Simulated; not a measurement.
Input file:

```yaml
crystal:
  periodic: [false, false, false]
  atoms:
    - { symbol: B, position_ang: [0.0728, -0.04, -0.1923] }
    - { symbol: S, position_ang: [1.9376, 0.8852, 0.539] }
    - { symbol: C, position_ang: [-1.1882, 0.7823, 0.3077] }
    - { symbol: C, position_ang: [0.2093, -1.612, -0.0512] }
    - { symbol: H, position_ang: [1.0593, 0.646, -1.0107] }
    - { symbol: H, position_ang: [0.3544, 0.3536, -1.628] }
    - { symbol: H, position_ang: [1.3974, 2.0843, 0.7324] }
    - { symbol: H, position_ang: [-1.1026, 1.8553, 0.1436] }
    - { symbol: H, position_ang: [-2.0946, 0.4557, -0.2013] }
    - { symbol: H, position_ang: [-1.3613, 0.6333, 1.3735] }
    - { symbol: H, position_ang: [0.147, -1.9128, 0.9932] }
    - { symbol: H, position_ang: [-0.5863, -2.141, -0.5743] }
    - { symbol: H, position_ang: [1.1552, -1.9899, -0.4314] }
basis:
  gaussian: { orbitals: def2-SVP }
hamiltonian:
  xc: pbe0
  dispersion: d4
relax:
  f_tol: 0.15
  max_steps: 25
  restrain:
    - { distance: [0, 5], at: 1.15, k: 30.0 }
    - { distance: [4, 1], at: 1.36, k: 30.0 }
    - { distance: [0, 1], at: 3.19, k: 30.0 }
    - { distance: [4, 5], at: 1.92, k: 30.0 }
```

Run as:

```bash
$ dft run input.yaml --threads 2 --pin off --max-ram 3072MiB --backend cpu --events-out ev --progress --plain --runs-dir out
```

Hardware: 2 threads of Intel(R) Xeon(R) 6975P-C (Granite Rapids), with other jobs on the host.

Question: Roughly how long does this run take, and how much memory?

Answer: 17 s, with a peak of 0.24 GiB, for 10 ionic steps.
